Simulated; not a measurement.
The calcium ion Ca2+, configuration [Ne] 3s2 3p5 4p1 (not the ground configuration).

Calculated with a radial shooting solver on a logarithmic mesh with Libxc functionals: Dirac Kohn-Sham, HCTH/407, spin-unpolarised, spherical densities, point nucleus; open shells are shared between the two j in proportion to 2j + 1.

Energy parts (Ry):
| part | energy |
|---|---|
| total | -1357.45856 |
| kinetic | 1367.76374 |
| electron-nucleus | -3193.42775 |
| Hartree | 539.42604 |
| exchange-correlation | -71.22059 |

Orbitals (lengths in bohr, moments of r in powers of bohr; r(max) is where P^2 peaks):
\begin{tabular}{lrrrrrr}
orbital & occ. & eigenvalue (Ry) & r(max) & <r^2> & <1/r> & small-component weight \\ \hline
1s1/2 & 2 & -292.1287 & 0.05033 & 0.007955 & 19.72 & 5.10e-03 \\
2s1/2 & 2 & -32.55744 & 0.2998 & 0.1564 & 4.064 & 8.61e-04 \\
2p1/2 & 2 & -26.92945 & 0.2450 & 0.1307 & 3.989 & 8.39e-04 \\
2p3/2 & 4 & -26.65718 & 0.2470 & 0.1326 & 3.948 & 8.32e-04 \\
3s1/2 & 2 & -5.25621 & 0.9818 & 1.449 & 1.243 & 1.75e-04 \\
3p1/2 & 1.66667 & -3.83112 & 1.021 & 1.687 & 1.133 & 1.51e-04 \\
3p3/2 & 3.33333 & -3.80019 & 1.027 & 1.705 & 1.125 & 1.50e-04 \\
4p1/2 & 0.333333 & -1.00734 & 3.185 & 14.22 & 0.3698 & 2.66e-05 \\
4p3/2 & 0.666667 & -1.00342 & 3.197 & 14.33 & 0.3682 & 2.64e-05 \\
\end{tabular}

The highest occupied level is 4p3/2 at -13.652 eV. The density falls to 0.001 e/bohr^3 at r = 4.30 bohr.

The calculation behind this took 0.08 s on one thread of Arm Neoverse V2. The host was shared with other jobs, which can slow a run.
